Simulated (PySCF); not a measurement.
Several orderings of computed values.

Species are written as SMILES; each is one conformer at its optimised geometry, gas phase, non-relativistic unless stated. Electronic properties by PySCF.

Dipoles, sizes and rotational constants follow the conformer. The torsions of the flexible species, by atom-mapped SMILES:
- `[CH2:1]=[CH:2][O:3][C:4](=[O:5])[CH2:6][C:7]([F:8])=[C:9]([F:10])[F:11]`: C1–C2–O3–C4 180°, C2–O3–C4–O5 -1°, O3–C4–C6–C7 161°, C4–C6–C7–F8 -92°
- `[CH3:1]/[CH:2]=[CH:3]/[O:4][SiH2:5][c:6]1[cH:7][cH:8][cH:9][s:10]1`: C2–C3–O4–Si5 0°, C3–O4–Si5–C6 -179°, O4–Si5–C6–C7 -1°
- `[CH2:1]=[C:2]1[C:3](=[CH2:4])[C:5]([CH2:6][SiH3:7])=[C:8]1[CH:9]=[O:10]`: C3–C5–C6–Si7 91°, C5–C8–C9–O10 4°
- `[CH2:1]=[CH:2][SiH2:3][C@H:4]([CH3:5])[Cl:6]`: C1–C2–Si3–C4 -133°, C2–Si3–C4–C5 58°
- `[CH2:1]=[C:2]([CH3:3])[CH2:4][SiH2:5][Cl:6]`: C1–C2–C4–Si5 99°, C2–C4–Si5–Cl6 -174°
- `[CH3:1][O:2][c:3]1[cH:4][cH:5][c:6]([S:7][SiH3:8])[cH:9][cH:10]1`: C1–O2–C3–C4 3°, C5–C6–S7–Si8 94°
- `[CH3:1][P@@H:2](=[S:3])[c:4]1[cH:5][cH:6][cH:7][cH:8][n:9]1`: C1–P2–C4–C5 -128°
- `[CH3:1][CH2:2][CH2:3]/[CH:4]=[C:5](\[SiH2:6][F:7])[S:8][CH3:9]`: C1–C2–C3–C4 -179°, C2–C3–C4–C5 -114°, C4–C5–Si6–F7 -53°, C4–C5–S8–C9 -3°

The conformers of `C#CC[C@@H]1C[SiH2]C=C[S@@]1=O` and `CC[C@@]1(F)CS[SiH2][C@H]1C` aren't listed.

Task: Rank by smallest rotational constant, lowest first (GFN2-xTB).
A. `C/C([SiH3])=C(\C)Cl`
B. `[SiH2](O/C=C/C)c1sccc1`
C. `C=C1C(=C)C(C[SiH3])=C1C=O`
D. `C=C(C)C[SiH2]Cl`
E. `C=COC(=O)CC(F)=C(F)F`
F. `C=C[SiH2][C@H](C)Cl`

Result: B (0.355 GHz), E (0.453 GHz), C (0.629 GHz), D (0.908 GHz), A (1.169 GHz), F (1.230 GHz).

Task: By how much do the two ends of that ranking differ?

Result: By 0.875 GHz, between `C=C[SiH2][C@H](C)Cl` and `C/C=C/O[SiH2]c1cccs1`.

Task: Rank by HOMO energy, highest first (PBE0/pcSseg-1 at GFN2-xTB geometries).
A. `C=C1C(=C)C(C[SiH3])=C1C=O`
B. `C=COC(=O)CC(F)=C(F)F`
C. `COc1ccc(S[SiH3])cc1`
D. `O=[S@]1C=C[SiH2]C[C@H]1CC#C`

Result: C (-6.51 eV), A (-6.71 eV), D (-7.28 eV), B (-7.42 eV).

Task: Give the two extremes of that set in hartree.

Result: `C=COC(=O)CC(F)=C(F)F`: -0.273 Eh; `COc1ccc(S[SiH3])cc1`: -0.239 Eh.

Task: Rank by dipole moment, lowest first (PBE0/pcSseg-1 at GFN2-xTB geometries).
A. `C=C1C(=C)C(C[SiH3])=C1C=O`
B. `C/C=C/O[SiH2]C1=CC=CS1`
C. `FC(F)=C(F)CC(OC=C)=O`
D. `C[P@@H](=S)c1ccccn1`

Result: B (0.55 D), A (2.71 D), C (3.11 D), D (4.66 D).

Task: Rank by HOMO–LUMO gap, lowest first (PBE0/pcSseg-1 at GFN2-xTB geometries).
A. `C=C1C(=C)C(C[SiH3])=C1C=O`
B. `C/C=C/O[SiH2]c1cccs1`
C. `CCC/C=C(\[SiH2]F)SC`
D. `CC[C@@]1(F)CS[SiH2][C@H]1C`

Result: A (4.32 eV), C (5.60 eV), B (5.98 eV), D (6.89 eV).

Timing: 11 timed runs behind this (inputs of 15 to 22 atoms) took 28 s to 2.8 min of wall time each (median 55 s), on one thread of various Arm Neoverse and Intel Xeon processors (where recorded). Some hosts were shared, so the times are rough.
